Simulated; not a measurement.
Reaction (adduct formation): `[CH3][AlH][CH3]` + PH₃ → `[CH3][AlH-]([CH3])[PH3+]`

Gas-phase electronic energies from the program, PBE0-D4/def2-TZVP geometries. CCSD(T)/CBS is the MP2 limit (def2-TZVPP, def2-QZVPP) plus CCSD(T) − MP2 in def2-TZVPP, frozen cores. This one scheme is used for every species. Functionals use def2-TZVPP. Each species was taken in one conformer, which may not be the lowest.

CCSD(T)/CBS gives -0.55 eV.

(1) Another level gave -0.33 eV. Which?
A. CAM-B3LYP/def2-TZVPP
B. BLYP-D4/def2-TZVPP
C. HF/def2-TZVPP
D. r2SCAN0/def2-TZVPP

Largest T1 diagnostic among the species: 0.013.

## Answers

(1) C. HF/def2-TZVPP -0.33, CAM-B3LYP -0.43, r2SCAN0 -0.58, BLYP-D4 -0.50 eV.

From BLYP to BHLYP (50 % exact exchange), in def2-TZVPP and without D4, ΔE moves by −0.13 eV. At CCSD(T), def2-SVP lies +0.05 eV from the extrapolated value and def2-TZVPP +0.02 eV. The D4 term adds −0.17 eV with B3LYP and −0.10 eV with PBE0; it sums over pairs of atoms, weighted by their polarisabilities, and B3LYP, whose exchange is more repulsive, gets the larger term.

B3LYP here is the variant with VWN-RPA as its local correlation; programs differ in this.

CCSD(T)/CBS has its own doubt, a few kJ/mol and more with outer-core shells, so smaller differences from it don't rank the levels.

Wall times of runs on species here (4 to 14 atoms): CCSD(T)/def2-SVP single point (3 runs), 0.2 to 4.3 s each; PBE0-D4/def2-TZVPP single point (3 runs), 0.65 to 3.4 s each; MP2/def2-QZVPP single point (2 runs), 18 to 27 s each; PBE0-D4/def2-TZVP vibrational analysis (3 runs), 8.5 s to 3 min each. They ran on 2 to 4 threads of Arm Neoverse V1 (where recorded). Some hosts were shared, and the program was a development build.
